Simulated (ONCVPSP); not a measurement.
**Logarithmic derivatives: thulium, ONCV**

ONCVPSP 4.0.1 input, shortened (lines: element, Z, core and valence counts, functional; n l f; lmax; l rc ep ncon nbas qcut; lloc lpopt rc5 dvloc0; l nproj debl; icmod fcfact rcfact), PBE, scalar-relativistic:

```
  Tm 69.00   11    2        4      upf
    1    0    2.00
    2    0    2.00
    2    1    6.00
    3    0    2.00
    3    1    6.00
    3    2   10.00
    4    0    2.00
    4    1    6.00
    4    2   10.00
    5    0    2.00
    5    1    6.00
    4    3   13.00
    6    0    2.00
    3
    0    3.05    0.00    3    6    2.10
    1    2.90    0.33    5    8    2.30
    2    3.15    0.32    4    7    3.20
    3    0.95    0.00    3    8   18.50
    4    4    0.70   -1.00
    0    2    1.60
    1    3    3.30
    2    2    2.50
    3    2    4.00
    1    0.35    0.00
```

In the d channel the program set the typed energies aside and used -0.029, 2.471 Ha.

The phase is arctan(r·R′/R) of the radial function R(r), unwrapped; energies in Ha, scanned from -2 to 5 Ha. A pole is an energy at which the radial function vanishes at the test radius. The pseudo phase is shifted by a multiple of π to meet the all-electron one at the reference energy, and phase errors are pseudo minus all-electron; the curves can meet again beyond the range given. Levels narrower than the energy grid can be missing from the lists of poles. n/a: not evaluated, since a narrow level or a reset projector energy made the automatic matching unsafe.

Q: For each channel, where are the poles, and over which energies does the pseudopotential scatter like the atom?

A:

```tsv
channel	radius (bohr)	reference energy (Ha)	poles, all-electron	poles, pseudo	unbroken range about the reference energy with phases within 0.05 rad	phase error 1 Ha above the reference energy (rad)
s	3.09	-0.14	-1.95, 0.83, 4.23	0.83, 3.35	n/a	n/a
p	2.95	0.33	-0.94, 1.71	0.17, 1.78	above 0.3	+0.016
d	3.20	-0.03	0.25, 2.33	0.26, 2.33	below 0.8	+0.154
f	0.96	-0.11	1.74	1.74	the whole range	+0.000
```

Note: ghosts flagged at negative energy: s at -473.6 eV, s at -43.3 eV (a further GHOST(-) flag falls on a real empty level of the atom); GHOST(+) flagged for p at 4.5 eV, d at 61.4 eV, p at 211.9 eV. A true bound ghost makes a file unfit for plane-wave use.

Phases in the s channel:

```
E (Ha)  all-electron   pseudo
 -1.98         0.985    1.350
 -1.62        -1.812    1.247
 -1.26        -1.874   -1.874
 -0.90        -1.987   -1.989
 -0.54        -2.305   -2.307
 -0.18        -3.607   -3.607
  0.18        -4.416   -4.417
  0.54        -4.625   -4.626
  0.90        -4.730   -4.731
  1.26        -4.820   -4.820
  1.62        -4.949   -4.949
  1.98        -5.340   -5.373
  2.34        -7.058   -7.219
  2.70        -7.580   -7.654
  3.06        -7.711   -7.782
  3.42        -7.774   -7.870
  3.78        -7.815   -8.006
  4.14        -7.847   -9.149
  4.50        -7.876  -10.730
  4.86        -7.907  -10.866
```

Run time: the ONCVPSP run behind this took 5.6 s of wall time on one thread (processor not recorded).
